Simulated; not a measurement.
`C[SiH2][AlH][S][AlH2]`, relaxed with RKS PBE0-D4/def2-TZVP in the Gaussian-basis code of the program from a PBE-D4/def2-SVP geometry. The force threshold is 0.005 eV/Å; the program also tests the step.

Charge 0, multiplicity 1.

Start:

```xyz
13

C     1.237   -1.341   -0.890
Si   -0.493   -1.355   -0.095
Al   -1.848    0.657   -0.547
S    -1.417    2.675    0.277
Al    0.421    2.346    1.439
H     1.168   -1.214   -1.989
H     1.853   -0.519   -0.477
H     1.755   -2.301   -0.687
H    -0.375   -1.580    1.394
H    -1.265   -2.536   -0.641
H    -3.160    0.655   -1.466
H     1.133    0.916    1.435
H     0.992    3.597    2.246
```

| step | energy (eV) | largest force (eV/Å) | largest move (Å) |
| --- | --- | --- | --- |
| 1 | -33063.1408 | 0.476 | 0.000 |
| 2 | -33063.1751 | 0.144 | 0.034 |
| 3 | -33063.1774 | 0.031 | 0.023 |
| 4 | -33063.1778 | 0.009 | 0.009 |
| 5 | -33063.1778 | 0.003 | 0.003 |
| 6 | -33063.1779 | 0.006 | 0.006 |
| 7 | -33063.1779 | 0.010 | 0.009 |
| 8 | -33063.1780 | 0.013 | 0.020 |
| 9 | -33063.1781 | 0.024 | 0.043 |
| 10 | -33063.1781 | 0.044 | 0.047 |
| 11 | -33063.1783 | 0.054 | 0.034 |
| 12 | -33063.1785 | 0.036 | 0.014 |
| 13 | -33063.1787 | 0.021 | 0.010 |
| 14 | -33063.1788 | 0.011 | 0.023 |
| 15 | -33063.1790 | 0.015 | 0.041 |
| 16 | -33063.1791 | 0.036 | 0.064 |
| 17 | -33063.1793 | 0.023 | 0.004 |
| 18 | -33063.1794 | 0.003 | 0.011 |
| 19 | -33063.1795 | 0.016 | 0.041 |
| 20 (rejected) | -33063.1794 | 0.052 | 0.083 |
| 21 | -33063.1797 | 0.021 | 0.040 |
| 22 | -33063.1797 | 0.022 | 0.019 |
| 23 | -33063.1797 | 0.024 | 0.020 |
| 24 | -33063.1798 | 0.020 | 0.021 |
| 25 | -33063.1798 | 0.010 | 0.014 |
| 26 | -33063.1798 | 0.005 | 0.007 |
| 27 | -33063.1798 | 0.004 | 0.010 |

End:

```xyz
13

C     1.199   -1.421   -0.942
Si   -0.444   -1.282   -0.032
Al   -1.767    0.714   -0.594
S    -1.565    2.627    0.463
Al    0.335    2.323    1.479
H     1.045   -1.427   -2.023
H     1.852   -0.584   -0.691
H     1.706   -2.348   -0.666
H    -0.212   -1.338    1.443
H    -1.277   -2.478   -0.366
H    -2.901    0.723   -1.704
H     1.247    1.088    1.092
H     0.782    3.402    2.543
```

Run time 2.5 min (4 threads of an Arm Neoverse V1 on a shared host); peak host memory 0.76 GiB.
